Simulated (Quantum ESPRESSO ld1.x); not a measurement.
Input (ld1.x (Quantum ESPRESSO 7.5)):

```
 &input
    atom='Rn',
    iswitch=1,
    rel=1,
    dft='REVPBE',
    config='[Xe] 4f14 5d8',
    verbosity='high',
    prefix='ld1',
    max_out_wfc=37,
    file_charge='ld1.rho',
 /
```

Command: `OMP_NUM_THREADS=1 ld1.x < ld1.in > ld1.out`

Standard output:

```
     Program LD1 v.7.5 starts

     --------------------------- All-electron run ----------------------------

     scalar relativistic calculation

     atomic number is 86.00
     dft =REVPBE   lsd =0 sic =0 latt =0  beta=0.20 tr2=1.0E-14
     Exchange-correlation= REVPBE
                           (   1   4   4   4   0   0   0)
     mesh =2133 r(mesh) =  99.64887 a.u. xmin = -8.00 dx = 0.00800
     1 Ry =  13.60569312 eV, c = 137.03599908

     n l     nl                  e(Ry)          e(Ha)          e(eV)
     1 0     1S 1( 2.00)   -7262.501430619   -3631.250715309 -98811.3657703
     2 0     2S 1( 2.00)   -1331.792394440    -665.896197220 -18119.9586223
     2 1     2P 1( 6.00)   -1130.448813597    -565.224406799 -15380.5396491
     3 0     3S 1( 2.00)    -335.152513467    -167.576256734  -4559.9822476
     3 1     3P 1( 6.00)    -278.244663850    -139.122331925  -3785.7115095
     4 0     4S 1( 2.00)     -88.441254933     -44.220627467  -1203.3045740
     4 1     4P 1( 6.00)     -69.806434757     -34.903217379   -949.7649293
     3 2     3D 1(10.00)    -223.893005717    -111.946502859  -3046.2195282
     5 0     5S 1( 2.00)     -25.727657754     -12.863828877   -350.0426162
     5 1     5P 1( 6.00)     -20.166293950     -10.083146975   -274.3764069
     4 2     4D 1(10.00)     -49.383359465     -24.691679733   -671.8948343
     4 3     4F 1(14.00)     -27.123425333     -13.561712666   -369.0330015
     5 2     5D 1( 8.00)     -13.865981087      -6.932990544   -188.6562835

     final scf error:  9.9E-16 reached in  30 iterations

     Etot =  -47059.524281 Ry,  -23529.762140 Ha, -640277.445879 eV

     Ekin =   54019.211199 Ry,   27009.605599 Ha,  734968.810316 eV
     Encl = -117261.368946 Ry,  -58630.684473 Ha,-1595422.201063 eV
     Eh   =   17012.072163 Ry,    8506.036081 Ha,  231461.033234 eV
     Exc  =    -829.438696 Ry,    -414.719348 Ha,  -11285.088365 eV

     normalization and overlap integrals

     s(1S/1S) =  1.000000  <r> =   0.0150  <r2> =    0.0003  r(max) =   0.0091
     s(1S/2S) = -0.045873
     s(1S/3S) = -0.020112
     s(1S/4S) = -0.010094
     s(1S/5S) = -0.004885
     s(2S/2S) =  1.000000  <r> =   0.0632  <r2> =    0.0047  r(max) =   0.0536
     s(2S/3S) = -0.013097
     s(2S/4S) = -0.006255
     s(2S/5S) = -0.002993
     s(2P/2P) =  1.000000  <r> =   0.0580  <r2> =    0.0041  r(max) =   0.0449
     s(2P/3P) = -0.010047
     s(2P/4P) = -0.004564
     s(2P/5P) = -0.002085
     s(3S/3S) =  1.000000  <r> =   0.1631  <r2> =    0.0304  r(max) =   0.1504
     s(3S/4S) = -0.004612
     s(3S/5S) = -0.002125
     s(3P/3P) =  1.000000  <r> =   0.1659  <r2> =    0.0320  r(max) =   0.1516
     s(3P/4P) = -0.003830
     s(3P/5P) = -0.001684
     s(4S/4S) =  1.000000  <r> =   0.3563  <r2> =    0.1432  r(max) =   0.3374
     s(4S/5S) = -0.001527
     s(4P/4P) =  1.000000  <r> =   0.3814  <r2> =    0.1651  r(max) =   0.3569
     s(4P/5P) = -0.001235
     s(3D/3D) =  1.000000  <r> =   0.1506  <r2> =    0.0265  r(max) =   0.1241
     s(3D/4D) = -0.002812
     s(3D/5D) = -0.001097
     s(5S/5S) =  1.000000  <r> =   0.7603  <r2> =    0.6452  r(max) =   0.7158
     s(5P/5P) =  1.000000  <r> =   0.8514  <r2> =    0.8116  r(max) =   0.7943
     s(4D/4D) =  1.000000  <r> =   0.3982  <r2> =    0.1826  r(max) =   0.3626
     s(4D/5D) = -0.000891
     s(4F/4F) =  1.000000  <r> =   0.4055  <r2> =    0.1944  r(max) =   0.3216
     s(5D/5D) =  1.000000  <r> =   1.0011  <r2> =    1.1306  r(max) =   0.9100

     ------------------------ End of All-electron run ------------------------
```

Run on one thread of a shared host, so times are rough (Intel(R) Xeon(R) Processor @ 2.60GHz): 0.76 s of CPU time, 0.78 s wall, 30 iterations on 2133 mesh points.
